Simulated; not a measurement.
A set of 12 reactions (ligand exchange), with CCSD(T)/CBS values in kJ/mol:

| reaction | ΔE |
| --- | --- |
| `CO[Si](OC)(OC)OC` + CH₃SH → `CO[Si](OC)(OC)SC` + CH₃OH | 50.7 |
| `O[SiH](F)S` + NH₃ → `N[SiH](O)S` + H–F | 86.0 |
| `CN([SiH2]F)[SiH2]F` + `N=C(N)S` → `N=C(S)N[SiH2]F` + `CN[SiH2]F` | 2.9 |
| `OCNBF` + HCl → `OCNBCl` + H–F | 41.3 |
| `O=C[SiH2]O[SiH3]` + CH₃SH → `CS[SiH2]O[SiH3]` + `C=O` | -82.2 |
| `C[O][InH][Cl]` + `CCNC` → `CC[N](C)[InH][Cl]` + CH₃OH | 11.7 |
| `[F][Al]([Br])[Br]` + HCl → `[Cl][Al]([Br])[Br]` + H–F | 18.2 |
| `C[SiH2]BO` + `C#CS` → `C#CSB[SiH2]C` + H₂O | 57.6 |
| `C[O][Zn][CH3]` + NH₃ → `C[O][Zn][NH2]` + CH₄ | -25.2 |
| `C[S][Cd][NH2]` + HCl → `C[S][Cd][Cl]` + NH₃ | -135.5 |
| `CSB[SiH3]` + `O[SiH3]` → `CSBO[SiH3]` + SiH₄ | -123.7 |
| `N[SiH](F)Br` + H–F → `F[SiH](F)Br` + NH₃ | -75.4 |

Calculated with an electronic-structure code (gas phase, PBE0-D4/def2-TZVP geometries, no zero-point term in ΔE). CBS: MP2 limit from def2 TZ/QZ plus the TZ coupled-cluster correction, frozen cores. This one scheme is used for every species. DFT in def2-TZVPP. B3LYP here is the variant with VWN-RPA as its local correlation; programs differ in this. def2 core potentials past Kr. For Br, Cd, In outer-core shells are correlated without core-valence functions, which leaves a few kJ/mol of doubt a bond. Scalar relativity is left out up to krypton. Each species was taken in one conformer, which may not be the lowest.

Q: Give the mean, mean absolute and largest difference (level minus CCSD(T)/CBS, kJ/mol) for: r2SCAN-D4, B3LYP-D4, ωB97X-V, ωB97M-V, B2PLYP, PBE, r2SCAN, PBE0, B3LYP, HF/def2-TZVPP, MP2/def2-TZVPP, SCS-MP2/def2-TZVPP, CCSD/def2-TZVPP, MP2/def2-QZVPP. (Best estimate.)

A: the program gave:
```json
{"level": "r2SCAN-D4", "mean": "1.1", "mean absolute": "3.7", "largest": "10.0"}
{"level": "B3LYP-D4", "mean": "3.4", "mean absolute": "5.0", "largest": "21.2"}
{"level": "ωB97X-V", "mean": "3.1", "mean absolute": "4.2", "largest": "14.1"}
{"level": "ωB97M-V", "mean": "2.4", "mean absolute": "3.9", "largest": "8.8"}
{"level": "B2PLYP", "mean": "4.5", "mean absolute": "7.0", "largest": "21.1"}
{"level": "PBE", "mean": "2.8", "mean absolute": "5.8", "largest": "14.0"}
{"level": "r2SCAN", "mean": "1.9", "mean absolute": "4.0", "largest": "11.7"}
{"level": "PBE0", "mean": "1.7", "mean absolute": "3.5", "largest": "9.8"}
{"level": "B3LYP", "mean": "7.9", "mean absolute": "10.4", "largest": "39.7"}
{"level": "HF/def2-TZVPP", "mean": "9.7", "mean absolute": "22.3", "largest": "93.1"}
{"level": "MP2/def2-TZVPP", "mean": "-2.8", "mean absolute": "4.8", "largest": "-23.4"}
{"level": "SCS-MP2/def2-TZVPP", "mean": "1.2", "mean absolute": "3.9", "largest": "-8.8"}
{"level": "CCSD/def2-TZVPP", "mean": "4.2", "mean absolute": "5.6", "largest": "23.0"}
{"level": "MP2/def2-QZVPP", "mean": "-4.0", "mean absolute": "5.3", "largest": "-26.9"}
```

The largest T1 diagnostic in the set is 0.016, for `C[O][Zn][NH2]` (customary mark 0.02).

CCSD(T)/CBS is a level of theory with its own doubt, and the functionals carry their triple-zeta basis error, so these figures describe this set and don't rank the functionals.

Wall-clock times of runs on species here (2 to 21 atoms): PBE0-D4/def2-TZVPP single point (38 runs), 0.15 to 12 s each on 2 to 6 threads, plus one NVIDIA H100 GPU for 4 of the runs; r2SCAN-D4/def2-TZVPP single point (38 runs), 0.45 to 15 s each on 2 to 6 threads, plus one NVIDIA H100 GPU for 4 of the runs; wB97X-V/def2-TZVPP single point (38 runs), 0.4 to 15 s each on 2 to 6 threads, plus one NVIDIA H100 GPU for 4 of the runs; wB97M-V/def2-TZVPP single point (38 runs), 0.55 to 27 s each on 2 to 6 threads, plus one NVIDIA H100 GPU for 4 of the runs; CCSD(T)/def2-TZVPP single point (36 runs), 0.25 s to 9.4 min each on 2 to 6 threads, plus one NVIDIA H100 GPU for 8 of the runs; PBE0-D4/def2-TZVP vibrational analysis (29 runs), 0.8 s to 5 min each on 2 to 4 threads, plus one NVIDIA H100 GPU for one of the runs. They ran on various AMD EPYC, Arm Neoverse and Intel Xeon processors (where recorded). Some hosts and some GPUs were shared, so the times are rough. The program was a development build.
